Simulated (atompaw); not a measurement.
Re: PAW (atompaw) pseudisation with LDA (PW92), scalar-relativistic reference atom.

The input file (atompaw 4.2.0.5):

```
Re 75
LDA-PW scalarrelativistic loggrid 2001 logderivrange -5 5 251
6 6 5 4 0 0
6 1 0
5 2 5
0 0 0
c
c
c
c
c
v
c
c
c
v
v
c
c
v
c
2
2.10 1.55 1.70 1.45
y
4.05
n
n
y
0.15
n
modrrkj vanderbiltortho besselshape
3 0.5 troulliermartins
1.25
1.25
2.10
2.10
1.65
1.65
PWSCFOUT
UPFDX 0.0125d0 UPFXMIN -7.d0 UPFZMESH 75.d0
END
```

Command:

```bash
atompaw < Re.input > Re.log
```

Resulting log (summary file):

```
[... start of the log left out ...]
   Valence                  :     -731.36828721876759

 PAW parameters:
       lmax =            2
         rc =    2.1001168171714508
        irc =         1469
   rc_shape =    1.5541453702395343
    rc_vloc =    1.7103882675196436
    rc_core =    1.4513595621346880
   Vloc: Norm-conserving Troullier-Martins with l= 3;e=   5.0000E-01
   Projector type: modified RKKJ projectors + Vanderbilt ortho.
   Bessel compensation charge shape zeroed at   1.5541E+00

 Number of basis functions     6
 No.   n  nodes  l      Energy         Cp coeff         Occ
  1    6    5    0   -0.4523450E+00 -0.2610373E-06  0.2000000E+01
  2  999    6    0    0.4050000E+01 -0.2990687E-01  0.0000000E+00
  3    5    3    1   -0.3469997E+01  0.3292077E+01  0.6000000E+01
  4    6    4    1   -0.1053078E+00  0.2523442E+02  0.0000000E+00
  5    5    2    2   -0.4094247E+00 -0.3600822E+00  0.5000000E+01
  6  999    3    2    0.1500000E+00  0.2805209E-02  0.0000000E+00

 Eigenvalues of overlap operator (in the basis of projectors):
    1       -7.13385859E-01
    2        2.79031382E-02
    3        6.39004752E+00
    4        6.13000830E+01
    5        1.81470819E+02
    6        2.96799100E+02

The overlap operator has at least one negative eigenvalue!
It might be not positive definite...
Program is stopping.
This probably means that your projectors are too similar
or that your PAW basis is incomplete.
Advice: try to change your input parameters (f.i. : reference energies).
```

The run stopped because the overlap operator built from these waves and projectors is not positive definite.

The run took about 23 s on one core of a shared server CPU.
